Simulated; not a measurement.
The oxygen ion O2+, configuration [He] 2s2 2p(up 1, down 1) (spins set by hand, not the high-spin state).

Calculated with a radial shooting solver on a logarithmic mesh with Libxc functionals: scalar-relativistic Kohn-Sham, BLYP, spin-polarised, spherical densities, finite nucleus; Fermi nuclear charge, rms radius 2.6991 fm.

Energy parts (eV):
part                     energy
total                 -1993.007
kinetic                1991.720
electron-nucleus      -4512.717
Hartree                 728.377
exchange-correlation   -200.388

Orbitals (lengths in bohr, moments of r in powers of bohr; <r^-3> diverges for s and p1/2; r(90%) holds 90 % of the orbital's charge):
orbital	occ.	eigenvalue (eV)	<r^-3>	<r>	<r^4>	r(90%)
1s	2	-558.5447	-	0.1993	0.007542	0.357
2s	2	-58.2282	-	1.030	2.907	1.62
2p	2	-43.2838	7.290	1.002	3.392	1.67

The highest occupied level is 2p at -43.284 eV. Summed over all electrons, <r^2> = 5.143 bohr^2, which gives a Langevin (diamagnetic) susceptibility term of -4.07 x 10^-6 cm^3/mol.

The run behind this took 0.12 s on one thread (processor not recorded).
